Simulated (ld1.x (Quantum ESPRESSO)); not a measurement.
Scattering properties, PAW potential for francium (Fr)

ld1.x (Quantum ESPRESSO) 7.5 input, shortened:

```
&input
   title='Fr', zed=87., rel=1, dft='PZ', iswitch=3,
   config='[Rn] 6d0 7s0.5 7p0.5'
 /
 &inputp
   pseudotype=3, lpaw=.true., tm=.true., lloc=-1, rcloc=4.05,
   nlcc=.true., rcore=2.30,
   which_augfun='PSQ', rmatch_augfun_nc=.true.
 /
6
6S  1  0   2.00   0.00  2.35  3.25  0.0
7S  2  0   0.50   0.00  2.35  3.25  0.0
6P  2  1   6.00   0.00  3.70  4.70  0.0
7P  3  1   0.50   0.00  3.70  4.70  0.0
6D  3  2   0.00   0.00  4.00  4.50  0.0
6D  3  2   0.00   0.35  4.00  4.50  0.0
 &test
   configts(1)='6s2 6p6 6d0 7s0.5 7p0.5'
 /
```

The phase is arctan(r·u′/u) with u = r·R(r), unwrapped; energies in Ry, scanned from -4 to 5 Ry. A pole is an energy at which the radial function vanishes at the test radius. The pseudo phase is shifted by a multiple of π to meet the all-electron one at the reference energy, and phase errors are pseudo minus all-electron; the curves can meet again beyond the range given. Levels narrower than the energy grid can be missing from the lists of poles.

```csv
channel,radius (bohr),reference energy (Ry),"poles, all-electron","poles, pseudo",unbroken range about the reference energy with phases within 0.05 rad,phase error 1 Ry above the reference energy (rad)
s,5.09,-0.20,"0.29, 2.68","0.29, 2.26, 4.49",below 1.0,-0.013
p,5.09,-0.08,"-0.94, 0.90, 3.53","-0.94, 0.40, 4.56",-1.0 to 0.0,-0.710
d,5.09,-0.06,"0.23, 2.01, 4.89","0.23, 2.02, 4.61",below 3.3,+0.008
```

The ghost test of this file was not conclusive. Its overlap operator is not positive definite in a basis up to 400 Ry (lowest eigenvalue p -0.15), so the file is unfit for use: the generalised eigenproblem breaks down once the basis is large enough, and its test numbers describe a broken file.

Phases in the s channel:

```csv
E (Ry),all-electron,pseudo
-4.00,1.468,1.468
-3.52,1.461,1.461
-3.04,1.451,1.451
-2.56,1.439,1.439
-2.08,1.425,1.425
-1.60,1.396,1.396
-1.12,1.346,1.346
-0.64,1.203,1.202
-0.16,-0.808,-0.808
0.32,-1.583,-1.585
0.80,-1.766,-1.778
1.28,-2.630,-3.206
1.76,-4.481,-4.568
2.24,-4.648,-4.708
2.72,-4.717,-4.826
3.20,-4.773,-6.284
3.68,-4.862,-7.731
4.16,-5.312,-7.821
4.64,-7.568,-7.867
```

The calculation behind this took 1.5 s (wall time) on one thread (processor not recorded).
